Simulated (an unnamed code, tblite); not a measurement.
Cost and result up the ladder for ReO3(vinyl) (C2H3O3Re) (9 atoms). The state is a singlet with charge 0. Geometry: r2SCAN-D4/def2-SVP.

Cartesian coordinates in Å:
```
Re -0.8269 -1.0567 0.3976
O -0.1764 -2.6098 0.0882
O -0.6888 -0.5966 2.0397
O -2.4274 -0.9178 -0.1942
C 0.3056 0.2727 -0.6757
C 0.9639 1.3038 -0.1180
H 0.3539 0.1096 -1.7633
H 0.9412 1.5006 0.9592
H 1.5550 1.9940 -0.7334
```

The unnamed code on 4 threads of Intel Xeon 6975P-C on a shared host; xTB runs through tblite. Times are rough, summed over both states, and most runs start from the orbitals of an earlier one. PBE-QIDH/def2-TZVP serves as the yardstick here, not as an exact answer. The other state is a triplet at its own geometry.

In the def2 sets Re takes a core potential; there is no spin–orbit coupling. The xTB rows come from tblite. Correlated methods freeze 5 core orbitals; core or outer-core shells of Re are correlated, in sets that lack core-valence functions.

xTB has no spin-polarisation term.

```csv
level,functions,triplet − singlet (eV),difference from PBE-QIDH/def2-TZVP (eV)
PBE-D4/def2-TZVP,213,2.31,-0.18
PBE0-D4/def2-TZVP,213,2.26,-0.23
GFN2-xTB,32,2.66,0.16
revPBE-D4/def2-TZVP,213,2.27,-0.22
r2SCAN-D4/def2-TZVP,213,2.08,-0.41
PBE-QIDH/def2-TZVP (with forces),213,2.49,0.00
GFN1-xTB,35,2.68,0.19
```

(1) Estimate how long each takes.

## Answers

(1) revPBE-D4/def2-TZVP 2.8 s; PBE-D4/def2-TZVP 2.9 s; PBE0-D4/def2-TZVP 4.6 s; r2SCAN-D4/def2-TZVP 5 s; PBE-QIDH/def2-TZVP (with forces) 13 s. On shared hardware such times vary by a factor of up to 3.
